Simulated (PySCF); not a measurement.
## Th(NH)2 relaxed at several levels

Computed with PySCF 2.14.0, def2-SVP on the ligands, density fitting, scalar-relativistic core potentials, no spin-orbit coupling, vacuum. Each row is relaxed at its own level from the same template. Distances are means of the shortest metal–ligand contacts, charges and spins Mulliken's.

| level | basis on the metal | point group | M–NH (Å) | charge on M (e) | dipole (D) | HOMO–LUMO gap (eV) | unstable modes (below −25 cm⁻¹) |
| --- | --- | --- | --- | --- | --- | --- | --- |
| B3LYP | Stuttgart RSC 1997 with ECP60 | C2v | 2.001 | 0.74 | 4.85 | 3.32 | 0 |

Problem. What does the calculation give for PBE, Stuttgart RSC 1997 with ECP60?

Solution. point group: C2v, M–NH (Å): 1.995, charge on M (e): 0.64, dipole (D): 4.40, HOMO–LUMO gap (eV): 2.06, unstable modes (below −25 cm⁻¹): 0.
```xyz
5

Th    1.0386   -0.0175    0.0000
N    -0.0645    0.0011    1.6620
H    -0.8369    0.0141    2.3416
N    -0.0645    0.0011   -1.6620
H    -0.8369    0.0141   -2.3416
```

Moved off a saddle point of the template and relaxed again: B3LYP, PBE. One start shape was tried for each, so a minimum needn't be the lowest isomer.

Timing: 6 timed runs behind this (inputs of 5 atoms) needed 16 s to 1.9 min of wall time each (median 81 s), on 2 threads of Arm Neoverse V1. The hosts were shared with other jobs.
